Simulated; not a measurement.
All-electron atom: Fm II in [Rn] 5f12 7s1 (the NIST ground configuration). Calculated with a radial shooting solver on a logarithmic mesh with Libxc functionals: Dirac Kohn-Sham, exchange-only LDA, spin-unpolarised, spherical densities, finite nucleus; open shells fill j = l - 1/2 first; Fermi nuclear charge, rms radius 5.89 fm (estimated from 0.836 A^(1/3) + 0.57 fm).

Normalised radial functions P(r) = r R(r) (large component), r in bohr:

```
   r/bohr * 5d5/2, o 6p3/2, + 7p1/2 (the largest magnitude, 1.13, reaches the edge; | marks zero, & curves that meet)
0.0005871                             &
0.0009641                             &
 0.001571                             &
 0.002559                             &
 0.004168                             &
  0.00679                             *&
  0.01106                             *+o
  0.01802                             |& o
  0.02959                             |+  &
  0.04821                             + o      *
  0.07853                         o + |            *
   0.1279                         o   +   *
   0.2084             *               | +   o
   0.3395                     *      +| o
   0.5531                  o       +  |                          *
   0.9082                             |   +  o                  *
     1.48                             |  +  *               o
     2.41                     +       *           o
    3.926                +            * o
    6.396                      +      &
    10.42                            +&
```

5d5/2: eigenvalue -135.29 eV, 2 radial nodes at r = 0.142, 0.379 bohr, <r> = 0.756 bohr, 90 % of the charge inside 1.10 bohr. 6p3/2: eigenvalue -27.415 eV, 4 radial nodes at r = 0.0561, 0.157, 0.355, 0.789 bohr, <r> = 1.70 bohr, 90 % of the charge inside 2.48 bohr. 7p1/2 (empty): eigenvalue -5.449 eV, 5 radial nodes at r = 0.0451, 0.135, 0.309, 0.675, 1.71 bohr, <r> = 4.46 bohr, 90 % of the charge inside 6.57 bohr.

The calculation behind this took 0.22 s on one thread (processor not recorded).
